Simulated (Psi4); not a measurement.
Cl4Nb (SMILES [Cl][Nb+]([Cl])([Cl])[Cl]), charge +1, singlet, at a GFN2-xTB geometry (such geometries of metal compounds can be far from the true shape) (the multiplicity is a formal guess) (all electrons, no relativity); HF/3-21G (Psi4).

This input is right and runs as meant.

Input for Psi4:
```
memory 2 GB

molecule mol {
1 1
Nb
Cl 1 2.159169
Cl 1 2.159169 2 109.471221
Cl 1 2.159169 2 109.471221 3 120.000000
Cl 1 2.159169 4 109.471221 2 -120.000000
}

set {
  basis 3-21g
  reference rhf
  scf_type pk
}

energy('scf')
print_variables()
```

It converges to -5564.81386 Eh.

Edit:
```diff
   scf_type pk
+  docc [55, 1]
 }
```

Question: Predict the outcome of the edited job.

Answer: docc doesn't fit the electrons and irreps. The program stops before any SCF cycle: `Fatal Error: Got 56 alpha electrons, expected 54.`.

Edit:
```diff
-memory 2 GB
+memory 2 MB
```

Question: Predict the outcome of the edited job.

Answer: The memory is far too small. The program stops before any SCF cycle: `psi4.driver.p4util.exceptions.ValidationError: set_memory(): Requested 1.91 MiB (2.0 MB); minimum 250 MiB (263 MB). Please, sir, I want some more.`.

Edit:
```diff
 Cl 1 2.159169 2 109.471221
-Cl 1 2.159169 2 109.471221 3 120.000000
+Cl 1 2.159169 1 109.471221 3 120.000000
 Cl 1 2.159169 4 109.471221 2 -120.000000
```

Question: What does the program do after this edit?

Answer: Row 4 names one atom for both the bond and the angle. The program stops before any SCF cycle: `Fatal Error: Atom used multiple times on line`.

Edit:
```diff
-energy('scf')
+Energy('scf')
 print_variables()
```

Question: Predict the outcome of the edited job.

Answer: The driver's name is misspelt. The program stops before any SCF cycle: `NameError: name 'Energy' is not defined`.
